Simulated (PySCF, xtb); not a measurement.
F₂H, charge -1, multiplicity 1. Atoms are numbered in the order given.

```xyz
3

F      0.0000     0.0000     1.1504
H      0.0000     0.0000     0.0000
F      0.0000     0.0000    -1.1504
```
Charge -1, spin multiplicity 1.

Coordinates come from a B3LYP-D3(BJ)/def2-TZVPD optimisation.

These are IEF-PCM-ωB97X/def2-TZVPD run with PySCF values and carry that method's errors.

The values are the electrostatic part of the solvation free energy, E(continuum) − E(gas) at the gas-phase geometry, in a cavity of scaled van der Waals radii (PySCF's table); cavitation and dispersion terms are not included. In vacuum the orbital gap is 12.84 eV.

```json
[
 {"solvent": "water", "ε": "78.36", "ΔG(elec) (kcal/mol)": "-70.1", "gap (eV)": "14.85"},
 {"solvent": "benzene", "ε": "2.27", "ΔG(elec) (kcal/mol)": "-39.7", "gap (eV)": "13.99"},
 {"solvent": "cyclohexanone", "ε": "15.62", "ΔG(elec) (kcal/mol)": "-66.5", "gap (eV)": "14.75"}
]
```

For comparison, GFN2-xTB/ALPB(water) (xtb, at the GFN2-xTB geometry, all terms of that model) gives -84.9 kcal/mol.
